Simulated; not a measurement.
The numbers below are computed, except where a source is named.
Ge, 32 electrons, occupied as [Ar] 3d10 4s2 4p2. Code: a radial shooting solver on a logarithmic mesh with Libxc functionals. Model: Dirac Kohn-Sham, exchange-only LDA, spin-unpolarised, spherical densities, finite nucleus; open shells fill j = l - 1/2 first; Fermi nuclear charge, rms radius 4.0742 fm.

Spin-orbit splittings of the eigenvalues, e(l+1/2) - e(l-1/2), with zeta = 2 splitting/(2l+1) and mean radii in bohr:

shell  occ.  splitting (eV)  zeta (eV)  <r> j=l-1/2  <r> j=l+1/2
2p        6           31.80      21.20       0.1814       0.1850
3p        6           4.287      2.858       0.6408       0.6517
3d       10          0.5849     0.2339       0.7357       0.7412
4p        2          0.1825     0.1217        2.940        3.008

Cost: the calculation behind this took 0.1 s (wall time) on one thread (processor not recorded).
